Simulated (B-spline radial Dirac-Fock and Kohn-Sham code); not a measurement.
# What relativity does to the binding energies of Hs⁷⁵⁺

System: hassium as Hs⁷⁵⁺ in the configuration 1s2 2s2 2p6 3s2 3p6 3d10 4s2 4p3 (predicted ground configuration).

Both columns are ΔSCF binding energies of the configuration average from a B-spline atomic structure program: non-relativistic Hartree-Fock with a point nucleus, and Dirac-Fock with a finite nucleus and the Coulomb interaction alone, averaged over the two j levels with weights 2j+1.

```tsv
shell	Hartree-Fock (eV)	Dirac-Fock (eV)	shift (eV)	shift (%)
1s	146037.2	179696.4	+33659.17	+23.05
2s	30491.0	40229.9	+9738.90	+31.94
3s	11588.9	14336.4	+2747.49	+23.71
3d	10648.2	10729.1	+80.88	+0.76
4s	5942.9	6970.4	+1027.51	+17.29
4p	5791.5	6247.2	+455.71	+7.87
```

Relativity binds 1s, 2s, 3s, 3d, 4s, 4p more strongly, among those listed most of all 2s in relative terms.

Values without a named source are computed, but for edge energies of neutral atoms, which are taken from tables.
